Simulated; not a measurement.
The dysprosium ion Dy+, configuration [Xe] 4f10 6s0.5 7s0.5 (fractional occupations, a model configuration). All-electron calculation, Dirac Kohn-Sham, exchange-only PBE, spin-unpolarised, spherical densities, finite nucleus; open shells are shared between the two j in proportion to 2j + 1; Fermi nuclear charge, rms radius 5.2218 fm. Program: a radial shooting solver on a logarithmic mesh with Libxc functionals.

Unscreened Slater integrals over Kohn-Sham orbitals (cm^-1). Large and small components are both included. Empty in this configuration: 6p1/2.

| integral | value |
|---|---|
| F0(7s1/2,7s1/2) | 23586 |
| F0(7s1/2,6s1/2) | 29326 |
| G0(7s1/2,6s1/2) | 1838.3 |
| F0(7s1/2,4f7/2) | 32439 |
| G3(7s1/2,4f7/2) | 569.63 |
| F0(7s1/2,4f5/2) | 32461 |
| G3(7s1/2,4f5/2) | 552.72 |
| F0(7s1/2,6p1/2) | 28277 |
| G1(7s1/2,6p1/2) | 3698.8 |
| F0(6s1/2,6s1/2) | 53873 |
| F0(6s1/2,4f7/2) | 69942 |
| G3(6s1/2,4f7/2) | 2862.1 |
| F0(6s1/2,4f5/2) | 70042 |
| G3(6s1/2,4f5/2) | 2739.0 |
| F0(6s1/2,6p1/2) | 47448 |
| G1(6s1/2,6p1/2) | 30204 |
| F0(4f7/2,4f7/2) | 236100 |
| F2(4f7/2,4f7/2) | 108220 |
| F4(4f7/2,4f7/2) | 67182 |
| F6(4f7/2,4f7/2) | 48138 |
| F0(4f7/2,4f5/2) | 238460 |
| F2(4f7/2,4f5/2) | 109490 |
| F4(4f7/2,4f5/2) | 67998 |
| G2(4f7/2,4f5/2) | 109230 |
| G4(4f7/2,4f5/2) | 67846 |
| G6(4f7/2,4f5/2) | 48625 |
| F0(4f7/2,6p1/2) | 56814 |
| G4(4f7/2,6p1/2) | 1680.4 |
| F0(4f5/2,4f5/2) | 240880 |
| F2(4f5/2,4f5/2) | 110800 |
| F4(4f5/2,4f5/2) | 68847 |
| F0(4f5/2,6p1/2) | 56875 |
| G2(4f5/2,6p1/2) | 1840.3 |
| F0(6p1/2,6p1/2) | 43194 |

Run time: the run behind this took 0.2 s on one thread (processor not recorded).
